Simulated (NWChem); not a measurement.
System: AlH2OF3; SMILES of its parts O.[F][Al]([F])[F]

```xyz
7

Al     0.0008    -0.2029    -0.1774
F      0.0012    -1.7233     0.4813
F     -1.4260     0.3553    -0.8359
F      1.4277     0.3590    -0.8322
O     -0.0034     1.0579     1.3085
H      0.7781     1.6290     1.2611
H     -0.7868     1.6262     1.2587
```
Atoms are numbered in this order, from 1.

Program: NWChem. Coordinates come from a PBE0/def2-SVP optimisation.

For level RPBE/def2-SVP:

```
Quantity                     Value
---------------------------  -----
highest occupied level (eV)  -8.01
orbital gap (eV)              6.63
dipole (D)                    5.13
```

Estimate the same quantities for level CAM-B3LYP/def2-SVP.


* **highest occupied level (eV)**: -11.76
* **orbital gap (eV)**: 12.15
* **dipole (D)**: 5.27
